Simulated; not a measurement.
All-electron atom: Bk in [Rn] 5f7 6d2 7s2 (not the ground configuration).

All-electron calculation, Dirac Kohn-Sham, PBE, spin-unpolarised, spherical densities, finite nucleus; open shells fill j = l - 1/2 first; Fermi nuclear charge, rms radius 5.82 fm (estimated from 0.836 A^(1/3) + 0.57 fm). Program: a radial shooting solver on a logarithmic mesh with Libxc functionals.

Energy parts (eV):
total: -876176.51
kinetic: 1104784.59
electron-nucleus: -2290198.77
Hartree: 323610.53
exchange-correlation: -14372.87

Orbitals (lengths in bohr, moments of r in powers of bohr; r(90%) holds 90 % of the orbital's charge):
\begin{tabular}{lrrr}
orbital & occ. & eigenvalue (eV) & r(90%) \\ \hline
1s1/2 & 2 & -131707.3 & 0.0235 \\
2s1/2 & 2 & -25113.00 & 0.0827 \\
2p1/2 & 2 & -24293.28 & 0.0712 \\
2p3/2 & 4 & -19297.32 & 0.0857 \\
3s1/2 & 2 & -6452.456 & 0.201 \\
3p1/2 & 2 & -6070.976 & 0.193 \\
3p3/2 & 4 & -4903.957 & 0.220 \\
3d3/2 & 4 & -4298.729 & 0.196 \\
3d5/2 & 6 & -4069.406 & 0.203 \\
4s1/2 & 2 & -1700.167 & 0.421 \\
4p1/2 & 2 & -1523.906 & 0.422 \\
4p3/2 & 4 & -1211.546 & 0.474 \\
4d3/2 & 4 & -931.2900 & 0.478 \\
4d5/2 & 6 & -874.9429 & 0.494 \\
4f5/2 & 6 & -505.8882 & 0.491 \\
4f7/2 & 8 & -490.5560 & 0.499 \\
5s1/2 & 2 & -392.3613 & 0.848 \\
5p1/2 & 2 & -320.8808 & 0.883 \\
5p3/2 & 4 & -242.1806 & 0.996 \\
5d3/2 & 4 & -136.9560 & 1.12 \\
5d5/2 & 6 & -125.1610 & 1.16 \\
6s1/2 & 2 & -60.3114 & 1.86 \\
6p1/2 & 2 & -38.6852 & 2.09 \\
6p3/2 & 4 & -25.4831 & 2.46 \\
5f5/2 & 6 & -11.5751 & 1.79 \\
5f7/2 & 1 & -9.9441 & 1.85 \\
7s1/2 & 2 & -4.8991 & 5.38 \\
6d3/2 & 2 & -3.0399 & 4.43 \\
6d5/2 & 0 & -2.3204 & 4.87 \\
\end{tabular}

The highest occupied level is 6d3/2 at -3.040 eV. The density falls to 0.001 e/bohr^3 at r = 5.15 bohr.

Time and hardware: the calculation behind this took 0.16 s of wall time on one thread (processor not recorded).
